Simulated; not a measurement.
(MeMg-mu-OH)2 (C2H8Mg2O2), relaxed as a singlet with RKS r2SCAN-D4/def2-SVP, starting from the GFN2-xTB geometry. Force threshold 0.02 eV/Å.

Start:

```xyz
14

C    -2.3757    1.2974    0.9816
C     2.6827   -1.0588    0.0098
Mg   -1.4882    0.3535   -0.6450
Mg    0.9460   -0.7722   -1.0973
O     0.1575    0.9253   -1.3901
O    -0.7559   -1.3886   -0.5384
H    -2.7738    2.2770    0.7430
H    -1.5914    1.4165    1.7233
H    -3.1703    0.7000    1.4148
H     0.4902    1.7710   -1.6919
H     3.1953   -1.9891   -0.2046
H     3.3778   -0.2408   -0.1466
H     2.3874   -1.0629    1.0550
H    -1.0816   -2.2285   -0.2136
```

Question: Estimate the energy that the relaxation releases and the steps that it takes.

Answer: 73.4 kJ/mol, in 13 steps; 14 s on 4 threads of Intel Xeon 6975P-C on a shared host. The force fell under the threshold at step 11, but the optimiser went on and released 0.002 eV more. No frequencies were taken in this run, so the end may be a saddle point.

Question: Does the start keep its bonding?

Answer: By distances, no bond broke or formed. The bond that changes most is Mg3–O6, from 1.89 to 1.96 Å (atoms count from 1).

Question: Predict the relaxed structure.

Answer: 
```xyz
14

C    -3.191    1.481    0.621
C     3.193   -1.479   -0.612
Mg   -1.319    0.607    0.242
Mg    1.313   -0.610   -0.265
O     0.443    1.134   -0.421
O    -0.449   -1.137    0.397
H    -3.462    2.253   -0.123
H    -3.231    1.982    1.607
H    -4.017    0.746    0.618
H     0.776    1.982   -0.727
H     3.131   -2.402   -1.218
H     3.888   -0.806   -1.147
H     3.706   -1.766    0.326
H    -0.783   -1.985    0.702
```
Bond lengths (bridged metal pairs left out): 4 × Mg–O 1.96 Å; 2 × C–Mg 2.10 Å; 6 × C–H 1.11 Å; 2 × H–O 0.96 Å.
